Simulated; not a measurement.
Consider the substitution at a C–C bond: `C[CH2][ZnH]` + `[OH][Cd][Cl]` → `C[O][Cd][Cl]` + `[CH3][ZnH]`.

Isolated molecules relaxed with PBE0-D4/def2-TZVP; ΔE leaves out vibrations. CCSD(T)/CBS is the MP2 limit (def2-TZVPP, def2-QZVPP) plus CCSD(T) − MP2 in def2-TZVPP, frozen cores. Functionals use def2-TZVPP. def2 core potentials past Kr. For Cd outer-core shells are correlated without core-valence functions, which leaves a few kJ/mol of doubt a bond. Scalar relativity is left out up to krypton. One conformer a species, not always the lowest.

| level | ΔE (eV) |
| --- | --- |
| PBE0-D4 | 0.44 |
| PBE-QIDH | 0.46 |
| r2SCANh | 0.41 |
| HF/def2-TZVPP | 0.33 |
| CCSD/def2-TZVPP | 0.44 |
| MP2/def2-QZVPP | 0.53 |
| SCS-MP2/def2-QZVPP | 0.48 |
| CCSD/CBS(def2) | 0.48 |

(1) What does CCSD(T)/CBS give? (An estimate is asked.)

Largest T1 diagnostic among the species: 0.016.

## Answers

(1) Computed: +0.49 eV. The listed levels differ from it by -0.05, -0.03, -0.08, -0.16, -0.05, 0.04, -0.01, -0.01 eV.

At CCSD(T), def2-SVP lies −0.14 eV from the extrapolated value and def2-TZVPP −0.05 eV. Leaving LDA and LC-ωPBE aside and taking each functional with its dispersion term where it has one, the values, not all of them listed here, spread over 0.09 eV, from BLYP-D4 to PBE-QIDH. In def2-TZVPP, CCSD(T) changes the Hartree–Fock value by +0.11 eV (the triples alone add +0.00 eV) and MP2 changes it by +0.17 eV.

CCSD(T)/CBS has its own doubt, a few kJ/mol and more with outer-core shells, so smaller differences from it don't rank the levels.

Wall times of runs on species here (4 to 9 atoms): BLYP-D4/def2-TZVPP single point (4 runs), 0.85 to 2.6 s each; PBE0-D4/def2-TZVPP single point (4 runs), 1 to 3.5 s each; PBE0-D4/def2-TZVP relaxation (4 runs), 3.7 to 51 s each; CCSD(T)/def2-TZVPP single point (2 runs), 17 s to 3.6 min each. They ran on 2 to 4 threads of Arm Neoverse V2 (where recorded). Some hosts were shared, so the times are rough. The program was a development build.
